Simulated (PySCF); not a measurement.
Compound: C₄H₇NSi.
Cartesian coordinates in Å at the PBE0-D3(BJ)/def2-SVP level; atoms count from 1:
```
atom  x, y, z in Å
C1    -2.3982   -0.5242   -0.8118
N2    -2.5641    0.3717    0.0611
Si3   -1.2850    1.1109    1.0087
C4     0.3707    0.4387    0.6023
C5     1.4503   -0.0465    0.3050
C6     2.7414   -0.6130   -0.0365
H7    -1.4109   -0.9555   -1.0860
H8    -3.2655   -0.9338   -1.3633
H9    -1.3181    2.5751    0.7386
H10   -1.5923    0.8612    2.4444
H11    3.2465   -1.0085    0.8586
H12    3.3979    0.1459   -0.4901
H13    2.6320   -1.4396   -0.7556
```

Jobs on this species (13 atoms, 52 electrons) with PySCF (density fitting). Hardware of each: one thread, Arm Neoverse V2 (aarch64), no GPU, shared host. The host was shared with other jobs, so the times are rough. Peak memory is the resident size of the whole Python process, interpreter and libraries included.

```csv
level and settings,work,basis functions,SCF cycles,wall time,peak memory
B3LYP/6-31G*,"spin–spin couplings from 13 perturbed nuclei, spin–dipole term for 2 of them",102,?,?,?
B3LYP/cc-pVTZ,"spin–spin couplings from 13 perturbed nuclei, spin–dipole term for 2 of them",282,14,56 s,1.1 GiB
"PBE0-D3(BJ)/def2-SVP, grid level 1",geometry optimisation from a GFN2-xTB start shaken at random,123,50,36 s,0.50 GiB
```

Q: Fill in the missing figures.

A: 
- B3LYP/6-31G*; spin–spin couplings from 13 perturbed nuclei, spin–dipole term for 2 of them: 12 s, 0.61 GiB, 13 SCF cycles

Q: What do all jobs in the table cost together?

A: About 1.7 min; the longest takes about 54 % of that, and about 4.7 times as long as the shortest.
